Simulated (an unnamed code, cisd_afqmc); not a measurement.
Species: BH$_{2}$Br, charge 0, singlet. BH2Br (bromoborane, SMILES BrB).
B3LYP-D3(BJ)/def2-TZVP minimum from the unnamed code:
```
B
H 1 1.1835
H 1 1.1835 2 124.48
Br 1 1.9031 2 117.76 3 -180.00
```
Charge 0, spin multiplicity 1.

Atomisation energy term by term, kcal/mol (programs: unnamed code, cisd_afqmc). UHF or UKS for unpaired electrons; spin-orbit terms are left out. Cores are frozen in correlated methods (noble-gas shells, and filled d and f shells in the p block). No relativity. AFQMC is phaseless with a CISD trial state; ± is one standard error, without the phaseless bias. Outlying blocks are dropped, and bars are widened where a walk drifts. Over all cases where full CI ran beside it in this data, AFQMC minus full CI had a median of +0.1 mEh and passed +0.4 mEh in a tenth of the cases. CBS(X,Y): correlation extrapolated as X^-3, Hartree-Fock from the larger set (Q,5: extrapolated as (X+1)exp(-9√X)). A bracket is a step between two methods taken in the basis named. For partners of very few electrons the exact lower level stands in for a higher one. Spin-orbit terms, left out, reach several kcal/mol for Br and I, and more for heavier atoms.

| term | basis | kcal/mol |
|---|---|---|
| Hartree-Fock | CBS(cc-pVQZ,cc-pV5Z) | 225.24 |
| CCSD correlation | CBS(cc-pVQZ,cc-pV5Z) | 53.09 |
| (T) | CBS(cc-pVQZ,cc-pV5Z) | 3.68 |
| CCSDT(Q) - CCSD(T) | cc-pVQZ | 0.08 |
| CCSDTQ - CCSDT(Q) | cc-pVDZ | -0.02 |
| minus zero-point energy | B3LYP-D3(BJ)/def2-TZVP, harmonic | -12.95 |
| sum: D0 |  | 269.1 |

The step beyond CCSD(T) by other levels: CCSDTQ in cc-pVDZ 0.19; AFQMC/CISD in cc-pVDZ 0.19 ± 0.11; CCSDT(Q) in cc-pVDZ 0.21; CCSDT(Q) in cc-pVTZ 0.12 kcal/mol.
